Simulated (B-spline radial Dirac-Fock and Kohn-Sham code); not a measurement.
## Diagram lines of Db⁹¹⁺

System: the Db⁹¹⁺ ion in the configuration [Ne] 3s2 3p2 (predicted ground configuration).

The run's input, task.json:

```json
{"items": [{
  "Z": 105,
  "q": 91,
  "cfg": [[1, 0, 2], [2, 0, 2], [2, 1, 6], [3, 0, 2], [3, 1, 2]],
  "A": 268,
  "rrms": 5.9599,
  "do": ["binding"]
}]}
```

Launch: `python xray_run.py task.json out`

Calculated with a radial atomic solver, using Dirac-Fock ΔSCF + Breit + QED. A line energy is the difference of two single-hole energies; the list is a selection of electric-dipole transitions between resolved j subshells. Correlation and solid-state effects are left out.

```
line  energy (eV)  wavelength (Å)
 Kα1     137897.4        0.089910
 Kα2     130246.8        0.095192
  Lη      23841.2         0.52004
  Lℓ      16190.6         0.76578
```
